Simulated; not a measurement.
Np48+, 45 electrons, occupied as [Kr] 4d9.

All-electron calculation, Dirac Kohn-Sham, exchange-only PBE, spin-unpolarised, spherical densities, finite nucleus; open shells fill j = l - 1/2 first; Fermi nuclear charge, rms radius 5.7436 fm. Program: a radial shooting solver on a logarithmic mesh with Libxc functionals.

Energy parts (hartree):
total: -27306.5477
kinetic: 33931.7654
electron-nucleus: -66790.7717
Hartree: 5943.0297
exchange: -390.5710

Orbitals (lengths in bohr, moments of r in powers of bohr):
orbital,occ.,eigenvalue (hartree),<r^2>,small-component weight
1s1/2,2,-4447.463,0.0002542,1.30e-01
2s1/2,2,-902.3791,0.003737,3.08e-02
2p1/2,2,-874.2932,0.002565,3.10e-02
2p3/2,4,-725.8758,0.003728,2.61e-02
3s1/2,2,-290.0251,0.02382,1.08e-02
3p1/2,2,-277.2815,0.02134,1.07e-02
3p3/2,4,-242.3809,0.02714,9.32e-03
3d3/2,4,-222.2639,0.02030,9.16e-03
3d5/2,6,-215.2045,0.02182,8.81e-03
4s1/2,2,-127.4402,0.09831,4.52e-03
4p1/2,2,-121.7059,0.09614,4.45e-03
4p3/2,4,-110.7565,0.1152,3.97e-03
4d3/2,4,-101.8161,0.1081,3.80e-03
4d5/2,5,-99.62583,0.1133,3.69e-03

The highest occupied level is 4d5/2 at -2711.0 eV. The electron density at the nucleus is 6.749e+06 e/bohr^3. The density falls to 0.001 e/bohr^3 at r = 0.89 bohr. For comparison, the ionisation energy in NIST's Atomic Spectra Database is 2745 eV (theoretical). In exact Kohn-Sham theory the highest level is minus the ionisation energy; the functional's error, spin-orbit coupling or QED terms that a run lacks, the filling of open shells and the uncertainty of a tabulated value can all part the two.

Beside tabulated values, note that spin-unpolarised runs miss the spin-polarisation part of the exchange energy of open shells.

Timing: the calculation behind this took 0.09 s on one thread (processor not recorded).
